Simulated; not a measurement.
Isoelectronic series with 90 electrons, all held in the configuration [Rn] 6d2 7s2, which need not be the ground one along the series. Calculated with a radial shooting solver on a logarithmic mesh with Libxc functionals: Dirac Kohn-Sham, PBEsol, spin-unpolarised, spherical densities, point nucleus; open shells fill j = l - 1/2 first. Total energies (hartree) and mean radii <r> (bohr):

\begin{tabular}{lrrr}
ion & E (hartree) & 6d3/2 & 7s1/2 \\ \hline
Th & -26529.9210 & 3.077 & 4.070 \\
Am5+ & -30505.2525 & 1.852 & 2.526 \\
Fm10+ & -34877.6728 & 1.452 & 1.958 \\
Db15+ & -39691.0565 & 1.219 & 1.623 \\
Ds20+ & -45007.2961 & 1.059 & 1.392 \\
Mc25+ & -50917.7148 & 0.9401 & 1.218 \\
\end{tabular}

6d3/2 drops below 7s1/2 between Th and Am5+.

Run times: 6 timed runs behind this took 0.2 to 0.21 s of wall time each (median 0.2 s), on one thread (processor not recorded).
